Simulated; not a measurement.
## Which isomer of BCl2HSi gives these data?

These gas-phase data were calculated for one isomer of BCl2HSi at B3LYP-D3(BJ)/6-311G** (harmonic, unscaled wavenumbers; equilibrium rotational constants with average atomic masses):

```
rotational constants            : 3.034, 2.848, 1.489 GHz
all wavenumbers above 1500 cm⁻¹ : 2029
dipole moment                   : 0.72 D (PBE0/def2-TZVPD)
```

Candidates:

(1) `[SiH]B(Cl)Cl`, a singlet
(2) `ClB[Si]Cl`, a singlet

Problem. Which structure fits?

Solution. Candidate (1). No mode falls between 2350 and 2900 cm⁻¹, where the B–H stretch of (2) would stand.

The same quantities for all candidates:

```
     rotational constants (GHz)  wavenumbers above 1500 cm⁻¹  dipole (D)  E above the lowest, B3LYP-D3(BJ)/6-311G** (kcal/mol)
(1)         3.034, 2.848, 1.489                         2032        0.72                                                   3.5
(2)          6.863, 1.623, 1.41                         2637        1.30                                                   0.0
```

Harmonic stretches to hydrogen usually lie a few per cent above observed fundamentals. Each candidate is one conformer. Programs: an electronic-structure code.

Timing: 6 timed runs behind this (inputs of 5 atoms) took 4.8 to 61 s of wall time each (median 27 s), on 2 threads of Intel Xeon Platinum 8259CL (Skylake/Cascade Lake). Launch command: `dft run input.yaml --threads 2 --pin off --max-ram 4350MiB --events-out events.jsonl --progress --plain --runs-dir runs`. The hosts were shared with other jobs. The program was a development build.
